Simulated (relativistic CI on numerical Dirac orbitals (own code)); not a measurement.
Line list: Forbidden lines, Cm⁷²⁺

Calculated at this level of theory: Dirac-Coulomb-Breit CI, separate exchange-only KLI orbitals for each configuration, model QED (radiative potential, 1s self-energy scaled to tabulated hydrogen-like ionisation energies), unscaled Slater integrals (own radial code, finite nucleus).

Configuration list (outside the closed core [Ne]): 3s²3p⁶3d⁶, 3s²3p⁵3d⁷, 3s²3p⁴3d⁸, 3s3p⁶3d⁷, 3p⁶3d⁸, 3s3p⁵3d⁸, 3s²3p⁶3d⁵4s, 3s²3p⁶3d⁵4p, 3s²3p⁴3d⁷4s, 3s²3p⁶3d⁵4d, 3s²3p⁵3d⁶4s, 3s²3p⁴3d⁷4p, 3s²3p⁶3d⁵4f, 3s²3p⁴3d⁷4d, 3s²3p⁵3d⁶4p, 3s3p⁵3d⁷4s, 3s²3p⁶3d⁴4s², 3s²3p⁵3d⁶4d, 3s3p⁶3d⁶4s, 3s²3p⁶3d⁵5s, 3p⁶3d⁷4s, 3s²3p⁵3d⁵4s², 3p⁶3d⁷4d, 3s3p⁶3d⁵4s². Levels of other configurations are missing.

| λ vac (Å) | Lower | Upper | Type | A (s⁻¹) | E lower (10³ cm⁻¹) | E upper (10³ cm⁻¹) |
| --- | --- | --- | --- | --- | --- | --- |
| 46.958 | 3s²3p⁶3d⁶ ⁵D3 [19] | 3s²3p⁶3d⁶ ³F3 [39] | M1 | 9.70e+07 | 3878.2 | 6007.8 |
| 47.587 | 3s²3p⁶3d⁶ ⁵D3 [19] | 3s²3p⁶3d⁶ ³P2 [38] | M1 | 1.01e+08 | 3878.2 | 5979.6 |
| 48.440 | 3s²3p⁶3d⁶ ³H4 [18] | 3s²3p⁶3d⁶ ¹G4 [37] | M1 | 1.51e+08 | 3840.4 | 5904.8 |
| 48.573 | 3s²3p⁶3d⁶ ³F4 [1] | 3s²3p⁶3d⁶ ³D3 [10] | M1 | 3.13e+07 | 0.0 | 2058.7 |
| 48.654 | 3s²3p⁶3d⁶ ³G5 [8] | 3s²3p⁶3d⁶ ¹G4 [24] | M1 | 7.27e+07 | 1949.2 | 4004.5 |
| 49.518 | 3s²3p⁶3d⁶ ³H5 [20] | 3s²3p⁶3d⁶ ¹G4 [37] | M1 | 9.39e+07 | 3885.4 | 5904.8 |
| 49.713 | 3s²3p⁶3d⁶ ⁵D4 [4] | 3s²3p⁶3d⁶ ⁵D3 [19] | M1 | 7.51e+07 | 1866.7 | 3878.2 |
| 49.758 | 3s²3p⁶3d⁶ ⁵D3 [5] | 3s²3p⁶3d⁶ ⁵D3 [19] | M1 | 9.34e+07 | 1868.5 | 3878.2 |
| 49.851 | 3s²3p⁶3d⁶ ¹G4 [12] | 3s²3p⁶3d⁶ ³F4 [27] | M1 | 4.30e+07 | 2222.4 | 4228.4 |
| 50.176 | 3s²3p⁶3d⁶ ⁵D2 [16] | 3s²3p⁶3d⁶ ³P1 [34] | M1 | 3.50e+08 | 3789.1 | 5782.1 |
| 50.290 | 3s²3p⁶3d⁶ ³F2 [9] | 3s²3p⁶3d⁶ ³F2 [25] | M1 | 6.17e+07 | 2042.3 | 4030.8 |
| 50.452 | 3s²3p⁶3d⁶ ³F3 [14] | 3s²3p⁶3d⁶ ³F4 [27] | M1 | 5.51e+07 | 2246.3 | 4228.4 |
| 50.665 | 3s²3p⁶3d⁶ ⁵D4 [4] | 3s²3p⁶3d⁶ ³H4 [18] | M1 | 1.84e+08 | 1866.7 | 3840.4 |
| 50.786 | 3s²3p⁶3d⁶ ³H6 [7] | 3s²3p⁶3d⁶ ¹I6 [21] | M1 | 5.48e+07 | 1942.2 | 3911.2 |
| 50.968 | 3s²3p⁶3d⁶ ³G5 [8] | 3s²3p⁶3d⁶ ¹I6 [21] | M1 | 2.29e+07 | 1949.2 | 3911.2 |
| 51.303 | 3s²3p⁶3d⁶ ³F4 [1] | 3s²3p⁶3d⁶ ³G5 [8] | M1 | 2.86e+07 | 0.0 | 1949.2 |
| 51.458 | 3s²3p⁶3d⁶ ³P2 [2] | 3s²3p⁶3d⁶ ³F2 [9] | M1 | 8.33e+07 | 99.0 | 2042.3 |
| 51.462 | 3s²3p⁶3d⁶ ³H6 [7] | 3s²3p⁶3d⁶ ³H5 [20] | M1 | 7.51e+07 | 1942.2 | 3885.4 |
| 51.649 | 3s²3p⁶3d⁶ ³G5 [8] | 3s²3p⁶3d⁶ ³H5 [20] | M1 | 3.72e+07 | 1949.2 | 3885.4 |
| 51.692 | 3s²3p⁶3d⁶ ³F2 [9] | 3s²3p⁶3d⁶ ³F3 [22] | M1 | 3.93e+07 | 2042.3 | 3976.9 |
| 52.067 | 3s²3p⁶3d⁶ ⁵D3 [5] | 3s²3p⁶3d⁶ ⁵D2 [16] | M1 | 2.25e+08 | 1868.5 | 3789.1 |
| 52.135 | 3s²3p⁶3d⁶ ³D3 [10] | 3s²3p⁶3d⁶ ³F3 [22] | M1 | 6.31e+07 | 2058.7 | 3976.9 |
| 52.348 | 3s²3p⁶3d⁶ ³P0 [3] | 3s²3p⁶3d⁶ ³P1 [13] | M1 | 6.22e+07 | 334.4 | 2244.7 |
| 52.875 | 3s²3p⁶3d⁶ ³G5 [8] | 3s²3p⁶3d⁶ ³H4 [18] | M1 | 3.41e+07 | 1949.2 | 3840.4 |
| 52.943 | 3s²3p⁶3d⁶ ⁵D1 [6] | 3s²3p⁶3d⁶ ⁵D0 [17] | M1 | 3.33e+08 | 1928.9 | 3817.7 |
| 53.519 | 3s²3p⁶3d⁶ ³F4 [1] | 3s²3p⁶3d⁶ ⁵D3 [5] | M1 | 1.17e+08 | 0.0 | 1868.5 |
| 53.571 | 3s²3p⁶3d⁶ ³F4 [1] | 3s²3p⁶3d⁶ ⁵D4 [4] | M1 | 1.35e+08 | 0.0 | 1866.7 |
| 53.758 | 3s²3p⁶3d⁶ ⁵D1 [6] | 3s²3p⁶3d⁶ ⁵D2 [16] | M1 | 7.25e+07 | 1928.9 | 3789.1 |
| 54.646 | 3s²3p⁶3d⁶ ³P2 [2] | 3s²3p⁶3d⁶ ⁵D1 [6] | M1 | 1.58e+08 | 99.0 | 1928.9 |
| 56.513 | 3s²3p⁶3d⁶ ³P2 [2] | 3s²3p⁶3d⁶ ⁵D3 [5] | M1 | 4.14e+07 | 99.0 | 1868.5 |

Terms are leading LS components. Brackets give the number of a level in order of energy, since labels repeat. The list gives strong lines, with weight on those to low levels, among the lowest 400 of 9930 levels, so that lines to higher ones, which can be the strongest, are missing. Levels whose partners in the same complex of configurations lie outside the list can be far off, and so can their lines. Rates are taken at the computed energies, electric ones in the length gauge.

At this charge energies of transitions that change n are usually good to better than 1 %, and those within a shell (Δn = 0) to a few per cent.

LS names give the leading component of a level, which can be under half, so a name can repeat, a term be missing and a line seem to break the LS rules.

The calculation behind this took 24 s of wall time on one thread (processor not recorded).
